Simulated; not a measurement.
Consider the ligand exchange at a B–S bond: `CB(S)O[SiH3]` + HCl → `CB(Cl)O[SiH3]` + H₂S.

Calculated with an electronic-structure code (gas phase, PBE0-D4/def2-TZVP geometries, no zero-point term in ΔE). CCSD(T)/CBS is the MP2 limit (def2-TZVPP, def2-QZVPP) plus CCSD(T) − MP2 in def2-TZVPP, frozen cores. This one scheme is used for every species. One conformer a species, not always the lowest.

```tsv
species	CCSD(T)/CBS(def2) energy (Eh)
`CB(S)O[SiH3]`	-829.21379
HCl	-460.38127
`CB(Cl)O[SiH3]`	-890.63314
H₂S	-398.97279
```

Work out ΔE.

ΔE = (-890.63314) + (-398.97279) − (-829.21379) − (-460.38127) = -0.01087 Eh = -6.8 kcal/mol.

Largest T1 diagnostic among the species: 0.012.

In def2-TZVPP, CCSD(T) changes the Hartree–Fock value by +2.1 kcal/mol (the triples alone add +0.3 kcal/mol) and MP2 changes it by +2.1 kcal/mol. Leaving LDA and LC-ωPBE aside and taking each functional with its dispersion term where it has one, the values, not all of them listed here, spread over 2.0 kcal/mol, from ωB97M-V to revPBE-D4. LDA lies +0.7 kcal/mol from PBE without D4.

Wall times of runs on species here (2 to 12 atoms): revPBE-D4/def2-TZVPP single point (4 runs), 0.15 to 2.5 s each; CCSD(T)/def2-TZVPP single point (4 runs), 0.25 s to 3.6 min each. They ran on 2 to 4 threads of Arm Neoverse V1 (where recorded). Some hosts were shared, and the program was a development build.
